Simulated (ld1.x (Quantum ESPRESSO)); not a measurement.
Pseudopotential generation for iron (Fe): ultrasoft, PBE, fully relativistic.

ld1.x (Quantum ESPRESSO) 7.5 was run on this input:

```
&input
   title='Fe', zed=26., rel=2, dft='PBE', iswitch=3,
   config='[Ar] 3d6 4s2 4p0', rel_dist='average',
   nld=5, rlderiv=2.15, eminld=-6.0, emaxld=5.0, deld=0.02
 /
 &inputp
   pseudotype=3, tm=.true., lloc=-1, rcloc=1.90,
   nlcc=.true., rcore=1.00,
   which_augfun='PSQ', rmatch_augfun_nc=.true.,
   file_pseudopw='Fe.UPF', file_wfcaegen='ae.wfc', file_wfcncgen='nc.wfc', file_beta='beta', file_chi='chi', file_wfcusgen='us.wfc'
 /
6
4S  1  0   2.00   0.00  1.80  1.95  0.0
4S  1  0   0.00   1.05  1.80  1.95  0.0
3P  2  1   6.00   0.00  1.20  1.50  0.0
4P  3  1   0.00   0.00  1.20  1.50  0.0
3D  3  2   6.00   0.00  0.80  1.10  0.0
3D  3  2   0.00   3.50  0.80  1.10  0.0
 &test
   configts(1)='3p6 3d6 4s2 4p0'
 /
```

Command:

```bash
ld1.x < Fe.in > Fe.out
```

The program printed (shortened: banner, matrices, multipoles, cross overlaps and the repeated all-electron block are left out):

```
[... start of the log left out ...]

     Computing logarithmic derivative in   2.13972

       Warning: n=2, l=1 expected 0 nodes, found 1
       Setting wfc to zero for this iteration
       (This warning will only be printed once per wavefunction)

       Zero norm: self consistency problem; state:  1 (l=  1, j=0.5)
       Zero norm: self consistency problem; state:  2 (l=  1, j=1.5)
       Zero norm: self consistency problem; state:  1 (l=  1, j=0.5)
       Zero norm: self consistency problem; state:  2 (l=  1, j=1.5)

       Warning: n=3, l=2 expected 0 nodes, found 1
       Setting wfc to zero for this iteration
       (This warning will only be printed once per wavefunction)

       Zero norm: self consistency problem; state:  3 (l=  2, j=1.5)
       Zero norm: self consistency problem; state:  4 (l=  2, j=2.5)
       Zero norm: self consistency problem; state:  5 (l=  0, j=0.5)
       Zero norm: self consistency problem; state:  1 (l=  1, j=0.5)
       Zero norm: self consistency problem; state:  2 (l=  1, j=1.5)
       Zero norm: self consistency problem; state:  3 (l=  2, j=1.5)
       Zero norm: self consistency problem; state:  4 (l=  2, j=2.5)
       Zero norm: self consistency problem; state:  5 (l=  0, j=0.5)
       Zero norm: self consistency problem; state:  1 (l=  1, j=0.5)
       Zero norm: self consistency problem; state:  2 (l=  1, j=1.5)
       Zero norm: self consistency problem; state:  3 (l=  2, j=1.5)
       Zero norm: self consistency problem; state:  4 (l=  2, j=2.5)
       Zero norm: self consistency problem; state:  5 (l=  0, j=0.5)

 %%%%%%%%%%%%%%%%%%%%%%%%%%%%%%%%%%%%%%%%%%%%%%%%%%%%%%%%%%%%%%%%%%%%%%%%%%%%%%
     Error in routine run_pseudo (1):
     Errors in PS-KS equation
 %%%%%%%%%%%%%%%%%%%%%%%%%%%%%%%%%%%%%%%%%%%%%%%%%%%%%%%%%%%%%%%%%%%%%%%%%%%%%%

     stopping ...
```

The run stopped because the pseudo-atom solver did not find the valence states with the expected number of nodes, which is the usual sign of a ghost state.

The run took about 1.3 s on one core of a shared server CPU.
